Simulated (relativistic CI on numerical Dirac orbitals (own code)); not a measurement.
Method of calculation: Dirac-Coulomb-Breit CI, orbitals from a KLI potential per configuration, a model potential for QED, unscaled Slater integrals (own radial code, finite nucleus).

CI space (outside the closed core [Ar] 3d10): 4s2.4p6.4d2, 4s2.4p6.4d.4f, 4s2.4p5.4d3, 4s2.4p5.4d2.4f, 4s.4p6.4d3, 4s.4p6.4d2.4f, 4s2.4p6.4f.5s, 4s2.4p6.4d.5s, 4s2.4p6.4d.5p, 4s2.4p5.4d2.5s, 4s2.4p6.4d.5d, 4s2.4p6.4d.5f, 4s2.4p6.5s.5p, 4s2.4p6.4d.5g, 4s2.4p6.4d.6s, 4s2.4p6.4d.7s, 4s2.4p6.4f2, 4s2.4p5.4f3, 4s.4p6.4f3, 4p6.4d4, 4p5.4d5, 4p5.4d4.4f, 4s2.4p6.4f.5p, 4s2.4p5.4f2.5p, 4s.4p6.4f2.5p, 4s2.4p6.5s2, 4s2.4p5.4f.5s2, 4s.4p6.4f.5s2, 4s2.4p6.5p2, 4s2.4p5.4f.5p2, 4s.4p6.4f.5p2, 4s.4p6.4d.5s2, 4s.4p5.4d.4f.5s2, 4p6.4d.4f.5s2, 4p6.4d2.5s2, 4p5.4d3.5s2, 4p5.4d2.4f.5s2. Double excitations out of closed p, d and f shells are left out; levels of such configurations are missing from the list, as are those of other unlisted configurations, and high levels can miss mixing partners. These lack a partner that the ground configuration has and come out too high: 4s2.4p5.4d2.5s.

At this charge energies of transitions that change n are usually good to better than 1 %, and those within a shell (Δn = 0) to a few per cent.

Outline of the computed level scheme of Ts LXXX. Lowest level of each configuration: 4s2.4p6.4d2 3F_2 at 0.000 eV; 4s2.4p5.4d3 3D°_2 at 333.532 eV; 4s2.4p6.4d.4f 3H°_4 at 577.890 eV.

Some strong electric-dipole decays among the lowest 45 levels: 4s2.4p6.4d.4f 3G°_3 → 4s2.4p6.4d2 3F_2 (1.4e+13 s⁻¹); 4s2.4p6.4d.4f 3D°_1 → 4s2.4p6.4d2 3P_0 (1.0e+13 s⁻¹); 4s2.4p6.4d.4f 3F°_2 → 4s2.4p6.4d2 3F_2 (8.9e+12 s⁻¹); 4s2.4p5.4d3 3D°_1 → 4s2.4p6.4d2 3F_2 (6.0e+12 s⁻¹); 4s2.4p6.4d.4f 3D°_1 → 4s2.4p6.4d2 3F_2 (1.3e+12 s⁻¹); 4s2.4p5.4d3 3F°_2 → 4s2.4p6.4d2 3F_2 (1.1e+12 s⁻¹); 4s2.4p5.4d3 3G°_3 → 4s2.4p6.4d2 3F_2 (8.8e+11 s⁻¹); 4s2.4p5.4d3 3D°_1 → 4s2.4p6.4d2 3P_0 (8.0e+11 s⁻¹).

LS names give the leading component of a level, which can be under half, so a name can repeat, a term be missing and a line seem to break the LS rules.

The calculation behind this took 8.3 s of wall time on one thread of Intel Xeon Platinum 8488C (Sapphire Rapids). The host was shared with other jobs, which can slow a run.
